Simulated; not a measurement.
Total energies of Ag(en)Br2 (C₂H₈AgBr₂N₂) from the program at PBE-D4/def2-TZVP, gas phase (1 Eh = 27.2114 eV = 2625.5 kJ/mol). The reference geometry is relaxed at PBE-D4/def2-SVP.

```csv
state,geometry,energy (Eh)
charge 0 doublet,reference,-5485.00675
charge 1 singlet,reference,-5484.73005
charge 1 singlet,relaxed at PBE-D4/def2-SVP,-5484.74530
charge -1 singlet,reference,-5485.07820
free Ag atom (doublet),–,-146.98341
free N atom (quartet),–,-54.53214
free C atom (triplet),–,-37.79597
free H atom (doublet),–,-0.49962
free Br atom (doublet),–,-2573.72072
```

In the def2 sets Ag takes a core potential; there is no spin–orbit coupling.

Question: Work out the vertical ionisation energy to the singlet.

Answer: E(charge 1 singlet) − E(charge 0 doublet) = -5484.73005 − (-5485.00675) = 0.27670 Eh = 7.53 eV. For comparison, −ε of the highest occupied level of the spin that leaves is 4.98 eV at this level, 2.55 eV less.

Question: Work out the vertical electron affinity, to the singlet.

Answer: E(charge 0 doublet) − E(charge -1 singlet) = -5485.00675 − (-5485.07820) = 0.07145 Eh = 1.94 eV. The basis lacks diffuse functions, which makes affinities too small.

Question: Give the fundamental gap IE − EA, the Mulliken electronegativity (IE + EA)/2 and the hardness (IE − EA)/2.

Answer: From the values in Eh: IE − EA = 0.27670 − 0.07145 = 0.20525 Eh = 5.59 eV; (IE + EA)/2 = 4.74 eV; (IE − EA)/2 = 2.79 eV.

Question: How much does the charge 1 singlet relax, and what is the adiabatic ionisation energy?

Answer: Relaxation: -5484.73005 − (-5484.74530) = 0.01525 Eh = 0.41 eV. Adiabatic ionisation energy: 0.26145 Eh = 7.11 eV, without zero-point energy. 

Question: What is the binding energy per atom against free atoms?

Answer: Atoms: 1 × (-146.98341) + 2 × (-54.53214) + 2 × (-37.79597) + 8 × (-0.49962) + 2 × (-2573.72072) = -5483.07803 Eh. Binding: -5483.07803 − (-5485.00675) = 1.92872 Eh = 52.48 eV, or 3.50 eV for each of 15 atoms (no zero-point energy, no counterpoise term).

This restricted singlet of an open-shell metal (gap down to 0.45 eV) wasn't tested against broken symmetry. At PBE-D4/def2-TZVP the highest occupied level of the charge -1 singlet lies above zero (up to 0.67 eV). By energy differences its removal costs 1.94 eV (vertical, to the charge 0 doublet, at PBE-D4/def2-TZVP), and other spins of that charge weren't run; self-interaction error and the lack of diffuse functions both raise the level.

Time and hardware: 4 timed runs behind this (PBE-D4/def2-TZVP single point; inputs of 15 atoms) took 3.5 to 11 s of wall time each, on 6 threads of Intel Xeon at 2.7 GHz. Launch command: `dft run in.yaml --threads 6 --pin off --events-out ev --progress --plain --max-ram 7833MiB`. The hosts were shared, so the times are rough. The program was a development build.
